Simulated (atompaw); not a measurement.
# rhodium: PAW (atompaw) pseudisation with PBE, scalar-relativistic reference atom.

Rh (Z = 45), PAW, made with atompaw 4.2.0.5 (PBE, scalar-relativistic). Core [Ar] 3d10, reference 4s2 4p6 4d8 5s0 5p0 (charge +1). Waves: 4s (bound): rc 1.70 bohr; 5s (bound, empty): rc 2.00 bohr; 4p (bound): rc 1.35 bohr; 5p (bound, empty): rc 2.10 bohr; 4d (bound): rc 2.10 bohr; 4d channel at 2.45 Ry: rc 2.10 bohr. Local part: troulliermartins scheme with l = 3 at 0 Ry, radius 1.60 bohr. Core correction: smooth core density matched at 1.35 bohr. Augmentation charge: besselshape compensation charge, radius 2.05 bohr; PAW radius 2.10 bohr; waves and projectors: custom polynom gramschmidtortho.

All-electron outer shells of the reference configuration (PBE, scalar-relativistic, ld1.x):

```csv
shell,level (eV),outermost node (bohr),outermost maximum (bohr)
3d,-308.19,–,0.29
4s,-90.19,0.47,0.88
4p,-58.15,0.47,0.94
4d,-13.58,0.46,1.14
5s,-10.78,1.19,2.51
5p,-6.19,1.34,3.22
```

Results:

```
Cutoffs needed                                           : 40 Ry and 70 Ry (the cutoffs (Ry, on a coarse ladder) from which the occupation-weighted sum of valence levels, in a spherical-Bessel basis at the reference potential, stays within 10 and 1 mRy of its value at 400 Ry)
Ghost test                                               : no extra level below or beside the all-electron valence levels (s, p, d, f tested) (spherical-Bessel basis up to 400 Ry, 20 bohr box)
Lowest eigenvalue of the overlap operator                : 0.55 (p channel)
Overlap eigenvalues printed by atompaw (projector basis) : 0.512, 0.57, 1.03, 24.4, 1.72e+03, 2.57e+04
Share of each valence orbital outside the PAW sphere     : 4s 1 %, 5s 80 %, 4p 2 %, 5p 93 %, 4d 18 %
```

Generation and tests took about 7.7 s on one core of a shared server CPU.
